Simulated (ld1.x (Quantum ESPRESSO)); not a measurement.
**Pseudopotential generation for curium: ultrasoft, PBE, scalar-relativistic.**

* Element: curium
* Generator: ld1.x (Quantum ESPRESSO) 7.5
* Type: ultrasoft
* Functional: PBE
* Relativity: scalar-relativistic
* Frozen core: [Xe] 4f14 5d10
* Valence charge: 18
* Reference configuration: 5f7 6s2 6p6 6d1 7s2 7p0
* Partial waves: 6s (bound): rcut 2.15, rcutus 2.35 bohr; 7s (bound): rcut 2.15, rcutus 2.35 bohr; 6p (bound): rcut 2.85, rcutus 3.40 bohr; 7p (bound, empty): rcut 2.85, rcutus 3.40 bohr; 6d (bound): rcut 3.50, rcutus 3.90 bohr; 6d channel at 0.15 Ry: rcut 3.50, rcutus 3.90 bohr; 5f (bound): rcut 1.20, rcutus 1.70 bohr; 5f channel at -0.05 Ry: rcut 1.20, rcutus 1.70 bohr
* Local potential: all-electron potential smoothed inside 1.40 bohr (lloc = -1)
* Core correction: Bessel-smoothed model core, default radius (core density twice the valence density)
* Augmentation charge: built from norm-conserving waves at rcut, not smoothed further

All-electron outer shells of the reference configuration (PBE, scalar-relativistic, ld1.x):

| shell | level (eV) | outermost node (bohr) | outermost maximum (bohr) |
| --- | --- | --- | --- |
| 5p | -247.49 | 0.38 | 0.65 |
| 5d | -121.04 | 0.40 | 0.73 |
| 6s | -56.05 | 0.72 | 1.23 |
| 6p | -25.95 | 0.82 | 1.49 |
| 5f | -6.80 | 0.40 | 0.91 |
| 7s | -4.53 | 1.60 | 3.23 |
| 6d | -2.01 | 0.98 | 2.25 |
| 7p | -1.11 | 2.06 | 4.82 |

Results:

| Item | Value |
| --- | --- |
| Configuration tests | test run stopped at test 3 of 7 (negative rho) |
| Lowest eigenvalue of the overlap operator | -1.12 (p channel); it is negative, so in a basis up to 400 Ry S is not positive definite and the file is unfit for use |

A Bessel basis up to 400 Ry misses an occupied level by 0.13 Ry, so cutoffs and ghosts were not judged. Its overlap operator is not positive definite in a basis up to 400 Ry (lowest eigenvalue s -0.19, p -1.12), so the file is unfit for use: the generalised eigenproblem breaks down once the basis is large enough, and its test numbers describe a broken file. The potential misses its own reference levels by up to 1.8 eV, so it is not fit for use.

Generation and tests took about 2.9 s on one core of a shared server CPU.
